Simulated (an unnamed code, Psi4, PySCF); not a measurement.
Species: C2H2Cl2, net charge 0, singlet state. SMILES: C(/Cl)=C/Cl
Geometry from a B3LYP-D3(BJ)/def2-TZVP (unnamed code) optimisation:
```xyz
6

Cl     1.6740     0.3460    -0.0608
C      0.6009    -0.9985    -0.0230
C     -0.7203    -0.9160     0.0254
Cl    -1.6180     0.5515     0.0597
H      1.0911    -1.9607    -0.0419
H     -1.3262    -1.8099     0.0466
```

Quantity: atomisation energy, in kcal/mol. Conventions: 6-311+G** with 5d, 6d on Na to Ar in the unnamed code; no dispersion term unless named; LANL2DZ with its own core potentials from Na on; atomisation electronic, to ground-state atoms; 6-31G* and kin with 6d, 5d where marked; spin-orbit terms left out; valence correlation only; non-relativistic; open shells spin-unrestricted. Basis-set limits of correlation are two-point, X^-3; Hartree-Fock from the larger set. First-principles rows: single points at B3LYP-D3(BJ) geometries (unnamed code).

Coupled cluster (unnamed code) is a level with limits of its own, used here on species with T1 under 0.025 (0.045 for open shells) and stable references: CCSD(T)/CBS(cc-pV(T+d)Z,cc-pV(Q+d)Z).

Value to compare with, CCSD(T)/CBS(cc-pV(T+d)Z,cc-pV(Q+d)Z) (unnamed code): 520.2 kcal/mol.

| level | program | atomisation energy (kcal/mol) | difference |
|---|---|---|---|
| HF/STO-3G | unnamed code | 413.3 | -106.9 |
| HF/6-311+G** | unnamed code | 360.2 | -160.0 |
| SVWN5/6-31G* | unnamed code | 611.6 | 91.4 |
| PBE/6-31G* | unnamed code | 538.7 | 18.5 |
| B3LYP/3-21G | unnamed code | 479.7 | -40.5 |
| B3LYP/LANL2DZ | unnamed code | 469.2 | -51.0 |
| B3LYP/6-31G* | unnamed code | 510.0 | -10.2 |
| B3LYP/def2-SVP | unnamed code | 515.0 | -5.2 |
| PBE0/6-31G* | unnamed code | 523.5 | 3.3 |
| PBE0/6-311+G** | unnamed code | 520.6 | 0.4 |
| M06-2X/6-31G* (5d) | PySCF | 519.7 | -0.5 |
| wB97X-D/6-31G* | Psi4 | 515.9 | -4.3 |
| MP2/3-21G | unnamed code | 421.7 | -98.5 |
| B3PW91/6-31G* (5d) | PySCF | 518.8 | -1.4 |
| B3LYP/def2-TZVPD | unnamed code | 513.2 | -7.0 |
| M06-2X/def2-TZVPD | PySCF | 522.5 | 2.3 |
| B2PLYP-D3(BJ)/def2-TZVPD | unnamed code + dftd3 | 516.1 | -4.1 |

Among the 14 habitual levels, HF/6-311+G** lies farthest from CCSD(T)/CBS(cc-pV(T+d)Z,cc-pV(Q+d)Z) (unnamed code) (-160.0 kcal/mol); 4 of 14 lie above it, and their mean absolute difference is 42.3 kcal/mol, the median 14.3. One case shows no general order.

The levels are drawn from those run, B3LYP/6-31G* more often than the rest, none by its result; runs whose electronic state is in doubt are left out.
